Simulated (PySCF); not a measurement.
## Polarisability and C₆ of No(95+) (nobelium, charge +95)

[He] 2s2 2p3, high-spin 4S determinant. Calculation: PySCF 2.14, in an even-tempered Gaussian basis (17 s from 93 bohr⁻², ratio 2.2; 10 p from 120 bohr⁻², ratio 2.2; 5 d from 440 bohr⁻², ratio 2.4; 5 f from 660 bohr⁻², ratio 2.4; 4 g from 990 bohr⁻², ratio 2.4); the non-relativistic Hamiltonian (point nucleus). Coupled (time-dependent) response in atomic units; α is the mean over directions.

```
method  mean α (bohr³)  C₆ (like pair)      S(−4)
   UHF       0.0001376       2.390e-07  6.901e-07
  PBE0       0.0001324       2.288e-07  6.313e-07
```

S(−4) is the Cauchy moment in α(ω) = α(0) + S(−4) ω² + …

α(iu) at PBE0:

```tsv
u (hartree)	α(iu) (bohr³)
0	0.0001324
2.00	0.0001299
4.00	0.0001230
8.00	0.0001018
12.0	7.956e-05
16.0	6.155e-05
20.0	4.829e-05
30.0	2.920e-05
40.0	2.029e-05
60.0	1.291e-05
100	8.696e-06
```

For an ion, C₆ is the dispersion term alone; charge-induced terms of lower order in 1/R come first.

A non-relativistic calculation at this Z misses sizeable relativistic shifts. Spin-orbit coupling, which splits the p, d and f shells strongly at this Z, is absent. Spin-orbit coupling is strong in this species (close to jj coupling), so the high-spin LS determinant is a model state, not a physical level.
